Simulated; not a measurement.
Program: an electronic-structure code.

Input:

```yaml
crystal:
  lattice:
    - [7.398, 0.0, 0.0]
    - [-3.699, 6.406856, 0.0]
    - [0.0, 0.0, 12.0]
  atoms:
    - { symbol: C, position: [-0.00236041, -0.00523142, 0.08558643] }
    - { symbol: C, position: [0.22078822, 0.10632538, 0.08213591] }
    - { symbol: C, position: [-0.00235414, 0.32831803, 0.08069409] }
    - { symbol: C, position: [0.21991979, 0.43931834, 0.08096722] }
    - { symbol: C, position: [-0.00235266, 0.661242, 0.08065686] }
    - { symbol: C, position: [0.21991501, 0.77250812, 0.08094604] }
    - { symbol: C, position: [0.33120138, -0.00521508, 0.0806894] }
    - { symbol: C, position: [0.55327024, 0.10601414, 0.08036952] }
    - { symbol: C, position: [0.33120237, 0.32832805, 0.08069672] }
    - { symbol: C, position: [0.55328068, 0.43912697, 0.08035163] }
    - { symbol: C, position: [0.33099796, 0.6614666, 0.08110358] }
    - { symbol: C, position: [0.55310586, 0.77250441, 0.08095894] }
    - { symbol: C, position: [0.6641164, -0.00521021, 0.08069272] }
    - { symbol: C, position: [0.88605569, 0.10632554, 0.08211253] }
    - { symbol: C, position: [0.66432086, 0.32810923, 0.08066794] }
    - { symbol: C, position: [0.88636368, 0.4391241, 0.08035586] }
    - { symbol: C, position: [0.66411526, 0.66123664, 0.08066105] }
    - { symbol: C, position: [0.88605936, 0.77160201, 0.08209021] }
    - { symbol: Ag, position: [0.99762605, 0.99272774, 0.30326277], spin: 0.15 }
magnetization:
  spin_polarized: true
basis:
  ecutwfc: 500.0
kpoints:
  mp_grid: { grid: [2, 2, 1] }
hamiltonian:
  xc: r2scan
scf:
  occupations: { method: gaussian, width: 0.02 }
  lower_state_search: "off"
neb:
  images: 7
  f_tol: 0.03
  initial_path: idpp
  max_iterations: 6
  spring: 1.0
  final_atoms:
    - { symbol: C, position: [-0.00255027, -0.00521021, 0.08069272] }
    - { symbol: C, position: [0.21938902, 0.10632554, 0.08211253] }
    - { symbol: C, position: [-0.00234581, 0.32810923, 0.08066794] }
    - { symbol: C, position: [0.21969701, 0.4391241, 0.08035586] }
    - { symbol: C, position: [-0.00255141, 0.66123664, 0.08066105] }
    - { symbol: C, position: [0.21939269, 0.77160201, 0.08209021] }
    - { symbol: C, position: [0.33097292, -0.00523142, 0.08558643] }
    - { symbol: C, position: [0.55412155, 0.10632538, 0.08213591] }
    - { symbol: C, position: [0.33097919, 0.32831803, 0.08069409] }
    - { symbol: C, position: [0.55325312, 0.43931834, 0.08096722] }
    - { symbol: C, position: [0.33098067, 0.661242, 0.08065686] }
    - { symbol: C, position: [0.55324834, 0.77250812, 0.08094604] }
    - { symbol: C, position: [0.66453471, -0.00521508, 0.0806894] }
    - { symbol: C, position: [0.88660357, 0.10601414, 0.08036952] }
    - { symbol: C, position: [0.6645357, 0.32832805, 0.08069672] }
    - { symbol: C, position: [0.88661401, 0.43912697, 0.08035163] }
    - { symbol: C, position: [0.66433129, 0.6614666, 0.08110358] }
    - { symbol: C, position: [0.88643919, 0.77250441, 0.08095894] }
    - { symbol: Ag, position: [1.33095938, 0.99272774, 0.30326277] }
  order_check: false
```

Command:

```bash
$ dft run input.yaml --threads 4 --pin off --max-ram 10240MiB --backend cpu --events-out ev --progress --plain --runs-dir out
```

**Question.** What happens?

**Answer.** The run ended unconverged.

```
[...]
Error: did not converge after 100 iterations: magnetization_residual = 5.24e-7 (threshold 1.00e-7), under the density mixer `broyden`, which `scf.mixing.algorithm: auto` chose by the deck's other keys (type `scf.mixing.algorithm: broyden` to keep it); raise `scf.max_iter`, which need not help a stalled SCF, or adjust the magnetisation's mixing (`scf.mixing.beta_mag`, whose entry in the input reference says what another step can cost; on a spinor run with a net moment, …
```

Time and hardware: 3 timed runs behind this (inputs of 19 atoms; 2 unconverged or failed) lasted 6.9 to 17 min of wall time each, on 4 threads of Intel Xeon Gold 6455B (Sapphire Rapids). The hosts were shared with other jobs. The program was a development build.
